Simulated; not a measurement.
Results of a calculation; reference values are marked as such.
All-electron atom: Dy V in [Xe] 4f7.75 6s0.25 (fractional occupations, a model configuration).

Level of theory: Dirac Kohn-Sham, exchange-only PBE, spin-unpolarised, spherical densities, point nucleus; open shells are shared between the two j in proportion to 2j + 1 (a radial shooting solver on a logarithmic mesh with Libxc functionals).

Energy parts (Ry):
part                   energy
total             -24322.3020
kinetic            26694.3885
electron-nucleus  -59740.0306
Hartree             9240.7787
exchange            -517.4387

Orbitals (lengths in bohr, moments of r in powers of bohr; <r^-3> diverges for s and p1/2):
orbital     occ.  eigenvalue (Ry)      <r>   <1/r>  <r^-3>      <r^2>  small-component weight
1s1/2          2        -3943.868  0.02111   74.59       -  0.0006093                6.08e-02
2s1/2          2        -659.8500  0.08922   17.86       -   0.009460                1.35e-02
2p1/2          2        -627.6884  0.07438   17.84       -   0.006847                1.35e-02
2p3/2          4        -568.8752  0.08144   15.62   11000   0.008074                1.25e-02
3s1/2          2        -150.2022   0.2341   6.525       -    0.06277                4.31e-03
3p1/2          2        -136.1887   0.2238   6.439       -    0.05829                4.25e-03
3p3/2          4        -123.9789   0.2372   5.875    2366    0.06524                3.96e-03
3d3/2          4        -99.91381   0.2097   5.756   400.1    0.05173                3.84e-03
3d5/2          6        -97.24886   0.2138   5.617   352.7    0.05366                3.75e-03
4s1/2          2        -33.02697   0.5283   2.737       -     0.3152                1.39e-03
4p1/2          2        -27.49294   0.5383   2.630       -     0.3299                1.31e-03
4p3/2          4        -24.73573   0.5683   2.438   535.4     0.3674                1.20e-03
4d3/2          4        -15.61664   0.5979   2.224   77.70     0.4145                1.03e-03
4d5/2          6        -15.11257   0.6083   2.176   67.49     0.4289                1.00e-03
5s1/2          2         -7.02222    1.242   1.079       -      1.728                3.16e-04
5p1/2          2         -5.41293    1.364  0.9704       -      2.097                2.62e-04
5p3/2          4         -4.98981    1.445  0.9059   81.65      2.351                2.36e-04
4f5/2    3.32143         -4.18173   0.7499   1.699   10.65     0.7074                6.48e-04
4f7/2    4.42857         -4.10609   0.7585   1.680   10.27     0.7244                6.37e-04
5d3/2          0         -2.81215    1.898  0.6758   7.344      4.111                1.36e-04
5d5/2          0         -2.76523    1.930  0.6633   6.359      4.249                1.32e-04
6s1/2       0.25         -2.44073    2.801  0.4605       -      8.707                7.57e-05
6p1/2          0         -2.01195    3.146  0.4099       -      11.00                6.28e-05
6p3/2          0         -1.92632    3.274  0.3931   17.00      11.91                5.95e-05
5f5/2          0         -1.24938    3.592  0.3442  0.4114      14.55                4.13e-05
5f7/2          0         -1.24655    3.604  0.3435  0.4085      14.64                4.14e-05

The highest occupied level is 6s1/2 at -33.208 eV. The configuration is held as typed, so some empty levels lie below it. The density falls to 0.001 e/bohr^3 at r = 3.31 bohr.

Run on one thread of a shared host, so times are rough (Arm Neoverse N1): 0.26 s of CPU time, 0.26 s wall, 14 iterations on 2554 mesh points.
